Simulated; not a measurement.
Results of a calculation; reference values are marked as such.
All-electron atom: Mo3+ in [Kr] 4d3.

Code: a radial shooting solver on a logarithmic mesh with Libxc functionals. Model: non-relativistic Kohn-Sham, LDA (Slater exchange, Perdew-Wang correlation), spin-polarised, spherical densities, point nucleus; open shells are filled with parallel spins first (spin-orbit coupling, left out, can overturn this in heavy ions); relativity is left out, which matters for an element this heavy.

Energy parts (eV):
total: -108062.354
kinetic: 107989.398
electron-nucleus: -256178.004
Hartree: 43290.223
exchange-correlation: -3163.971

Orbitals (lengths in bohr, moments of r in powers of bohr; <r^-3> diverges for s and p1/2; r(max) is where P^2 peaks; r(90%) holds 90 % of the orbital's charge):
orbital  occ.  eigenvalue (eV)   r(max)  r(90%)   <r^-3>
1s up       1        -19332.03  0.02404  0.0646        -
1s down     1        -19332.03  0.02404  0.0646        -
2s up       1        -2713.683   0.1343   0.245        -
2s down     1        -2713.269   0.1343   0.245        -
2p up       3        -2503.758   0.1056   0.221     2301
2p down     3        -2503.444   0.1056   0.221     2302
3s up       1        -486.9172   0.3951   0.652        -
3s down     1        -486.6287   0.3951   0.652        -
3p up       3        -406.2040   0.3822   0.659    378.6
3p down     3        -405.8885   0.3822   0.659    378.6
3d up       5        -257.7954   0.3218   0.663    56.06
3d down     5        -257.3715   0.3219   0.662    56.07
4s up       1         -93.6708    1.010    1.63        -
4s down     1         -91.6095    1.007    1.63        -
4p up       3         -70.3486    1.074    1.80    56.76
4p down     3         -68.1926    1.070    1.80    57.43
4d up       3         -34.4305    1.303    2.45    5.073
4d down     0         -32.2181    1.298    2.48    5.062
5s up       0         -26.7675    2.486    3.84        -
5s down     0         -25.3810    2.527    3.95        -
5p up       0         -20.9458    2.815    4.39    9.748
5p down     0         -19.8750    2.885    4.54    8.804
5d up       0         -12.6175    3.881    6.09   0.9489
5d down     0         -12.1350    4.032    6.32   0.8611
4f up       0         -10.2448    3.244    5.92  0.07358
4f down     0          -9.5017    3.690    6.52  0.05230

The highest occupied level is 4d up at -34.431 eV. The density falls to 0.001 e/bohr^3 at r = 3.26 bohr. For comparison, the ionisation energy in NIST's Atomic Spectra Database is 40.3 eV (semi-empirical). In exact Kohn-Sham theory the highest level is minus the ionisation energy, but local and semilocal functionals leave it too shallow, through self-interaction and a potential that decays too fast; potentials with the right tail come closer. The electron density at the nucleus is 5.152e+04 e/bohr^3. Spin moment in Bohr magnetons: 3. Summed over all electrons, <r^2> = 25.96 bohr^2, which gives a Langevin (diamagnetic) susceptibility term of -20.6 x 10^-6 cm^3/mol. Virial ratio -V/T = 2.00068.

The calculation behind this took 0.16 s on one thread (processor not recorded).
